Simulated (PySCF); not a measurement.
A geometry optimisation, step by step.

4-methoxyphenylboronic acid, C₇H₉BO₃.
Atom-mapped SMILES: `[CH3:1][O:2][c:3]1[cH:4][cH:5][c:6]([B:7]([OH:8])[OH:9])[cH:10][cH:11]1` (hydrogens: H12, H13, H14 on C1; H15 on C4; H16 on C5; H17 on O8; H18 on O9; H19 on C10; H20 on C11)

Computed by this run: PBE0-D3(BJ)/def2-SVP geometry optimisation, gas phase in PySCF 2.14.0; density fitting, grid level 2; the optimiser is geomeTRIC in internal coordinates, started from a GFN2-xTB structure. The frame can shift and turn from step to step; on so coarse a grid that alone can change the energy by a few meV, and forces under 0.02 eV/Å are noise.

Step 0: E = -14199.9560 eV, largest atomic force 0.807 eV/Å
```
atom  x, y, z in Å  |  force x, y, z in eV/Å
C1      3.629   -0.235   -0.466   -0.421  -0.381   0.117
O2      2.583   -1.131   -0.185   -0.485   0.360  -0.029
C3      1.306   -0.657   -0.148    0.663  -0.459   0.038
C4      0.318   -1.589    0.175    0.135  -0.013  -0.021
C5     -1.002   -1.208    0.250   -0.046   0.147  -0.019
C6     -1.401    0.110    0.007   -0.616   0.268   0.009
B7     -2.922    0.516    0.117    0.474   0.183  -0.120
O8     -3.397    1.771   -0.130   -0.314  -0.016   0.059
O9     -3.818   -0.429    0.478    0.065  -0.511   0.120
C10    -0.400    1.021   -0.322   -0.230  -0.127   0.058
C11     0.934    0.657   -0.401    0.281   0.109  -0.059
H12     3.532    0.199   -1.467   -0.006   0.143  -0.272
H13     3.679    0.570    0.274    0.033   0.248   0.186
H14     4.543   -0.824   -0.417    0.294  -0.090  -0.014
H15     0.621   -2.607    0.365    0.154  -0.462   0.088
H16    -1.760   -1.933    0.503   -0.323  -0.393   0.131
H17    -2.747    2.423   -0.385    0.264   0.084  -0.064
H18    -4.717   -0.102    0.526   -0.183   0.174  -0.023
H19    -0.654    2.054   -0.525   -0.061   0.452  -0.089
H20     1.668    1.404   -0.660    0.323   0.284  -0.098
```

Step 1: E = -14200.0022 eV, largest atomic force 0.141 eV/Å
```
atom  x, y, z in Å  |  force x, y, z in eV/Å
C1      3.139   -0.548   -0.512    0.081   0.036   0.001
O2      2.114   -1.446   -0.194    0.104  -0.028   0.015
C3      0.852   -0.991   -0.113   -0.079   0.064  -0.037
C4     -0.130   -1.933    0.229    0.025  -0.049   0.012
C5     -1.456   -1.550    0.326   -0.065  -0.039   0.013
C6     -1.865   -0.224    0.088    0.071  -0.029   0.009
B7     -3.374    0.162    0.212   -0.136  -0.028   0.027
O8     -3.864    1.419   -0.018    0.036  -0.019   0.002
O9     -4.262   -0.809    0.571    0.038   0.092  -0.030
C10    -0.866    0.695   -0.249   -0.021   0.058  -0.010
C11     0.477    0.337   -0.352    0.011   0.010  -0.005
H12     3.011   -0.110   -1.519   -0.024  -0.022   0.037
H13     3.211    0.274    0.225   -0.014  -0.035  -0.025
H14     4.077   -1.119   -0.494   -0.032   0.004  -0.005
H15     0.186   -2.963    0.414   -0.009   0.030  -0.011
H16    -2.213   -2.293    0.593    0.029   0.028  -0.008
H17    -3.184    2.050   -0.271   -0.022  -0.013   0.005
H18    -5.159   -0.458    0.614    0.013  -0.012   0.001
H19    -1.121    1.744   -0.444    0.008  -0.034   0.009
H20     1.218    1.092   -0.618   -0.013  -0.015   0.001
```

Step 2: E = -14200.0029 eV, largest atomic force 0.035 eV/Å
```
atom  x, y, z in Å  |  force x, y, z in eV/Å
C1      3.146   -0.549   -0.509   -0.002   0.021  -0.016
O2      2.116   -1.443   -0.194    0.007  -0.007   0.019
C3      0.852   -0.986   -0.119   -0.013  -0.006  -0.002
C4     -0.127   -1.931    0.224   -0.014  -0.006   0.002
C5     -1.455   -1.553    0.325    0.000   0.017  -0.006
C6     -1.867   -0.227    0.089    0.021  -0.009   0.005
B7     -3.378    0.161    0.216   -0.027  -0.019   0.006
O8     -3.865    1.418   -0.014    0.012  -0.002   0.001
O9     -4.268   -0.806    0.576    0.022   0.024  -0.008
C10    -0.871    0.694   -0.251   -0.019   0.018  -0.005
C11     0.474    0.341   -0.359    0.013  -0.031   0.007
H12     3.015   -0.110   -1.514    0.002   0.006   0.000
H13     3.220    0.269    0.229   -0.002   0.000   0.001
H14     4.080   -1.125   -0.493   -0.004  -0.002  -0.004
H15     0.193   -2.959    0.408    0.003   0.000  -0.002
H16    -2.208   -2.297    0.594    0.001  -0.001   0.001
H17    -3.186    2.047   -0.269   -0.005   0.002   0.000
H18    -5.163   -0.454    0.620    0.000  -0.004   0.001
H19    -1.129    1.742   -0.445    0.000   0.000   0.001
H20     1.211    1.097   -0.628    0.006   0.002  -0.002
```

Step 3: E = -14200.0030 eV, largest atomic force 0.050 eV/Å
```
atom  x, y, z in Å  |  force x, y, z in eV/Å
C1      3.142   -0.542   -0.511   -0.010  -0.003  -0.012
O2      2.120   -1.443   -0.193   -0.040  -0.022   0.022
C3      0.853   -0.993   -0.118   -0.011   0.018  -0.003
C4     -0.127   -1.937    0.225    0.022   0.012  -0.008
C5     -1.454   -1.554    0.325    0.004   0.013  -0.003
C6     -1.865   -0.228    0.091   -0.017   0.003   0.003
B7     -3.376    0.161    0.217    0.019  -0.005  -0.003
O8     -3.861    1.419   -0.012   -0.001   0.004   0.001
O9     -4.266   -0.804    0.576    0.000  -0.009   0.003
C10    -0.869    0.693   -0.251    0.009  -0.047   0.007
C11     0.474    0.333   -0.358    0.013   0.032  -0.006
H12     3.003   -0.102   -1.514    0.007   0.008  -0.009
H13     3.214    0.275    0.228    0.005   0.007   0.008
H14     4.079   -1.112   -0.501    0.007  -0.004  -0.002
H15     0.190   -2.965    0.408   -0.001  -0.011   0.003
H16    -2.209   -2.297    0.595   -0.009  -0.010   0.003
H17    -3.182    2.048   -0.268    0.002   0.004  -0.001
H18    -5.162   -0.452    0.620   -0.004  -0.001   0.001
H19    -1.125    1.741   -0.445    0.001   0.006  -0.001
H20     1.213    1.088   -0.627    0.003   0.006  -0.001
```

Step 4: E = -14200.0032 eV, largest atomic force under 0.02 eV/Å
```
atom  x, y, z in Å  |  force x, y, z in eV/Å
C1      3.141   -0.544   -0.514    0.002  -0.006  -0.003
O2      2.118   -1.443   -0.192    0.003   0.004   0.007
C3      0.852   -0.989   -0.116    0.005  -0.008  -0.007
C4     -0.127   -1.934    0.226   -0.001   0.007  -0.002
C5     -1.454   -1.554    0.326    0.007   0.000   0.000
C6     -1.865   -0.228    0.091   -0.008   0.002   0.001
B7     -3.376    0.160    0.217    0.009   0.006  -0.003
O8     -3.862    1.417   -0.012   -0.003   0.001   0.001
O9     -4.265   -0.807    0.576   -0.004  -0.004   0.002
C10    -0.869    0.693   -0.249    0.000   0.001   0.000
C11     0.475    0.338   -0.357   -0.009  -0.003   0.004
H12     3.002   -0.104   -1.517   -0.002   0.001  -0.002
H13     3.217    0.274    0.224    0.003   0.001   0.002
H14     4.077   -1.117   -0.505    0.004   0.000  -0.002
H15     0.192   -2.962    0.409    0.002  -0.001   0.000
H16    -2.209   -2.297    0.595   -0.002  -0.002   0.000
H17    -3.184    2.048   -0.267    0.001   0.000   0.000
H18    -5.161   -0.457    0.619   -0.001  -0.001   0.001
H19    -1.126    1.741   -0.443   -0.002   0.003   0.000
H20     1.214    1.093   -0.625   -0.004  -0.001   0.001
```

Task: Summarise the path.

Result: The energy falls by 1.09 kcal/mol from step 0 to step 4; nine tenths of that is first reached at step 1. It falls at every step. The largest force goes from 0.807 to under 0.02 eV/Å. Among the bonds O2–C3 changes most, from 1.362 to 1.346 Å; the atoms move by 0.029 Å rms after alignment.

Task: Follow the three bonds and two angles with the largest change from start to end.

Result: 
| step | E above end (kcal/mol) | largest force (eV/Å) | O2–C3 (Å) | C5–H16 (Å) | C10–H19 (Å) | B7–O8–H17 (°) | B7–O9–H18 (°) |
| --- | --- | --- | --- | --- | --- | --- | --- |
| 0 | 1.09 | 0.807 | 1.362 | 1.079 | 1.083 | 116.1 | 113.4 |
| 1 | 0.02 | 0.141 | 1.344 | 1.094 | 1.097 | 113.2 | 111.1 |
| 2 | 0.01 | 0.035 | 1.346 | 1.093 | 1.096 | 113.3 | 111.1 |
| 3 | 0.00 | 0.050 | 1.347 | 1.092 | 1.096 | 113.4 | 111.2 |
| 4 | 0.00 | under 0.02 | 1.346 | 1.093 | 1.096 | 113.4 | 111.2 |

The cost below is that of the whole optimisation. Hardware: one thread, Arm Neoverse V1 (aarch64), on a shared host. Cost: 2.0 min of wall time, 0.91 GiB resident at most.
